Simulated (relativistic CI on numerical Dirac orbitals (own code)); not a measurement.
## Sensitivity of the levels of Pu LXIV to α

Computed by Dirac-Coulomb-Breit CI, separate exchange-only KLI orbitals for each configuration, derivatives by finite differences, unscaled Slater integrals, QED left out (own radial code, finite nucleus).

Configurations in the expansion (outside the closed core [Ar] 3d10): 4s2 4p, 4s2 4d, 4s 4p2, 4p3, 4s2 4f, 4s 4p 4d, 4s 4p 4f, 4p 4d2. Levels of other configurations are missing.

With x = (α/α₀)² − 1 an excitation energy changes as ω = ω₀ + qx; K = 2q/ω₀ is the relative enhancement. Terms are leading LS components, so labels can repeat.

Lowest level 4s2 4p 2P°_1/2.

| Level | ω₀ (cm⁻¹) | q (cm⁻¹) | K |
| --- | --- | --- | --- |
| 4s 4p2 4P_1/2 | 1276791 | 366900 | 0.575 |
| 4s2 4p 2P°_3/2 | 2865146 | 4.049e+06 | 2.83 |
| 4s 4p2 4P_3/2 | 3968409 | 4.39e+06 | 2.21 |
| 4s 4p2 2D_5/2 | 4075721 | 4.4e+06 | 2.16 |
| 4s 4p2 2D_3/2 | 4221294 | 4.384e+06 | 2.08 |
| 4s 4p2 2P_1/2 | 4246113 | 4.386e+06 | 2.07 |
| 4s2 4d 2D_3/2 | 4799480 | 4.196e+06 | 1.75 |
| 4s2 4d 2D_5/2 | 5357175 | 4.803e+06 | 1.79 |
| 4p3 2P°_3/2 | 5463748 | 4.759e+06 | 1.74 |
| 4s 4p 4d 4F°_3/2 | 5780527 | 4.521e+06 | 1.56 |
| 4s 4p 4d 4F°_5/2 | 5880356 | 4.542e+06 | 1.54 |
| 4s 4p 4d 4D°_1/2 | 6039094 | 4.552e+06 | 1.51 |
| 4s 4p 4d 4D°_3/2 | 6067073 | 4.572e+06 | 1.51 |
| 4s 4p 4d 4P°_5/2 | 6456767 | 5.133e+06 | 1.59 |
| 4s 4p 4d 4F°_7/2 | 6535256 | 5.157e+06 | 1.58 |
| 4s 4p 4d 2F°_5/2 | 6608509 | 5.16e+06 | 1.56 |
| 4s 4p 4d 2P°_3/2 | 6629538 | 5.165e+06 | 1.56 |
| 4s 4p2 4P_5/2 | 6898277 | 8.422e+06 | 2.44 |
| 4s 4p2 2S_1/2 | 7107040 | 8.436e+06 | 2.37 |
| 4s 4p2 2P_3/2 | 7148766 | 8.421e+06 | 2.36 |
| 4s2 4f 2F°_5/2 | 7301699 | 4.819e+06 | 1.32 |
| 4s2 4f 2F°_7/2 | 7486075 | 4.98e+06 | 1.33 |
| 4p3 4S°_3/2 | 8284944 | 8.784e+06 | 2.12 |

At this charge energies of transitions that change n are usually good to better than 1 %, and those within a shell (Δn = 0) to a few per cent.
